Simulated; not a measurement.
Reactions of FH3OSiZn, SMILES `F[SiH2][O][ZnH]`.

Gas-phase electronic energies from the program, PBE0-D4/def2-TZVP geometries. CBS: MP2 limit from def2 TZ/QZ plus the TZ coupled-cluster correction, frozen cores. This one scheme is used for every species. DFT in def2-TZVPP. B3LYP here is the variant with VWN-RPA as its local correlation; programs differ in this. Scalar relativity is left out up to krypton. Each species was taken in one conformer, which may not be the lowest.

| reaction | CCSD(T)/CBS(def2) (kJ/mol) |
| --- | --- |
| `F[SiH2][O][ZnH]` + H–F → `[F][ZnH]` + `O[SiH2]F` | -2 |
| `F[SiH2][O][ZnH]` + `C[SiH2]O` → `O[SiH2][CH2][ZnH]` + `O[SiH2]F` | ? |
| `F[SiH2][O][ZnH]` + CH₃NH₂ → `C[NH][ZnH]` + `O[SiH2]F` | 72 |
| `F[SiH2][O][ZnH]` + `C[SiH2]N` → `C[SiH2][NH][ZnH]` + `O[SiH2]F` | 43 |

(1) Fill in the missing values. (Best estimate.)

Largest T1 diagnostic: 0.018, for `[F][ZnH]`.

Results:

(1) The program gave: `F[SiH2][O][ZnH]` + `C[SiH2]O` → `O[SiH2][CH2][ZnH]` + `O[SiH2]F`: +76.5 kJ/mol.

Wall-clock times of runs on species here: PBE0-D4/def2-TZVP vibrational analysis (9 runs), 1.2 s to 2.6 min each. They ran on 2 to 4 threads of various AMD EPYC and Intel Xeon processors (where recorded). Some shared hosts; development build.
